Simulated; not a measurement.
A set of 12 reactions (atomization), with CCSD(T)/CBS values in kJ/mol:

| reaction | ΔE |
| --- | --- |
| `[CH3][Sn][NH2]` → C• + 5 H• + N• + Sn• | 2646.6 |
| `CBOC(=O)O` → B• + 2 C• + 5 H• + 3 O• | 4689.9 |
| `C1CCNCC1` → 5 C• + 11 H• + N• | 6818.2 |
| `C/C=[CH]/[AlH2]` → Al• + 3 C• + 7 H• | 4032.2 |
| `CC#C[O][GeH3]` → 3 C• + Ge• + 6 H• + O• | 4136.4 |
| `[NH][SiH](F)F`• → 2 F• + 2 H• + N• + Si• | 2202.3 |
| `C#CBF` → B• + 2 C• + F• + 2 H• | 2695.9 |
| `Cl[Si](Cl)(Cl)Br` → Br• + 3 Cl• + Si• | 1565.4 |
| `CC(C#N)(C#N)C#N` → 5 C• + 3 H• + 3 N• | 5336.7 |
| `C=C[SiH](O)O[SiH2]O` → 2 C• + 8 H• + 3 O• + 2 Si• | 6036.8 |
| `[OH][Ge]([OH])([OH])[SiH3]` → Ge• + 6 H• + 3 O• + Si• | 3755.9 |
| `[CH3][Al]([CH3])[OH]` → Al• + 2 C• + 7 H• + O• | 4094.5 |

Program: an electronic-structure code. Geometries: PBE0-D4/def2-TZVP. ΔE: electronic, gas phase. CCSD(T)/CBS adds triple-zeta CCSD(T) − MP2 to the extrapolated MP2 energy (def2 sets, frozen cores). This one scheme is used for every species, atoms too. Functionals use def2-TZVPP. No spin–orbit coupling; open shells (•) take unrestricted orbitals. Spin–orbit coupling would lower the free atoms: a little for Al, B, C, Cl, F, O, Si; clearly for Br, Ge; strongly for Sn. Elements past krypton have def2 core potentials. For Br, Ge, Sn outer-core shells are correlated without core-valence functions, so the limit isn't a true one: a few kJ/mol of doubt a bond, and 10 to 20 or more in all where bonds break to atoms. Scalar relativity is left out up to krypton. Each species was taken in one conformer, which may not be the lowest.

**Question.** Give the mean, mean absolute and largest difference (level minus CCSD(T)/CBS, kJ/mol) for: PBE-D4, r2SCAN-D4, ωB97M-V, B2PLYP, r2SCAN, PBE0, HF/def2-TZVPP, MP2/def2-TZVPP, CCSD/def2-TZVPP, MP2/def2-QZVPP, SCS-MP2/def2-QZVPP, HF/CBS(def2), MP2/CBS(def2), CCSD/CBS(def2). (Best estimate.)

**Answer.** The calculation gave: 
```csv
level,mean,mean absolute,largest
PBE-D4,84.5,85.1,302.9
r2SCAN-D4,4.2,17.7,49.8
ωB97M-V,6.6,16.9,46.5
B2PLYP,-41.4,43.5,-91.7
r2SCAN,-1.1,17.6,45.3
PBE0,-20.1,43.1,-113.1
HF/def2-TZVPP,-1124.5,1124.5,-1813.5
MP2/def2-TZVPP,-17.8,43.5,-76.8
CCSD/def2-TZVPP,-174.6,174.6,-301.1
MP2/def2-QZVPP,46.5,51.1,164.9
SCS-MP2/def2-QZVPP,25.8,26.9,124.1
HF/CBS(def2),-1117.2,1117.2,-1805.5
MP2/CBS(def2),90.4,90.4,229.6
CCSD/CBS(def2),-66.4,66.4,-143.4
```

The largest T1 diagnostic in the set is 0.018, for Al• (customary mark 0.045).

CCSD(T)/CBS is a level of theory with its own doubt, and the functionals carry their triple-zeta basis error, so these figures describe this set and don't rank the functionals.

Wall-clock times of runs on species here (5 to 17 atoms): PBE-D4/def2-TZVPP single point (12 runs), 1.2 to 5.5 s each on 2 to 4 threads, plus one NVIDIA H100 GPU for 3 of the runs; B97M-V/def2-TZVPP single point (8 runs), 2.8 to 21 s each on 2 to 4 threads, plus one NVIDIA H100 GPU for 2 of the runs; MP2/def2-QZVPP single point (12 runs), 5 to 44 s each on 2 to 4 threads, plus one NVIDIA H100 GPU for 4 of the runs; PBE0-D4/def2-TZVP vibrational analysis (7 runs), 37 s to 4.7 min each on 2 to 4 threads, plus one NVIDIA H100 GPU for one of the runs. They ran on various AMD EPYC and Arm Neoverse processors (where recorded). Some hosts and some GPUs were shared, so the times are rough. The program was a development build.
